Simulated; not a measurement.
```yaml
crystal:
  periodic: [false, false, false]
  atoms:
    - {symbol: N, position_ang: [-0.334655, 0.835753, -2.193852]}
    - {symbol: C, position_ang: [-0.680152, 0.760614, -0.967712]}
    - {symbol: B, position_ang: [0.472732, 0.566231, 0.058654]}
    - {symbol: Si, position_ang: [0.496457, -0.963626, 1.375361]}
    - {symbol: H, position_ang: [-1.144109, 0.798784, -2.816806]}
    - {symbol: H, position_ang: [-1.736168, 0.699534, -0.662608]}
    - {symbol: H, position_ang: [1.403978, 1.314613, 0.027701]}
    - {symbol: H, position_ang: [-0.741569, -1.790572, 1.368275]}
    - {symbol: H, position_ang: [1.654932, -1.846608, 1.061019]}
    - {symbol: H, position_ang: [0.691757, -0.426022, 2.752868]}
basis:
  gaussian: {orbitals: def2-mTZVPP}
hamiltonian: {xc: {name: HF}}
correlation: {method: mp2, frozen_orbitals: {N: 0}}
output: {forces: true}
```

```sh
$ dft run in.yaml --threads 2 --pin off --events-out ev --progress --plain --max-ram 4352MiB
```

Output, abridged:

```
Functional definition: HF
Error: "frozen_orbitals" has no count for C
```

In this input frozen orbitals are typed for one element alone, and the program wants a count for each. The input was rejected before any iteration.
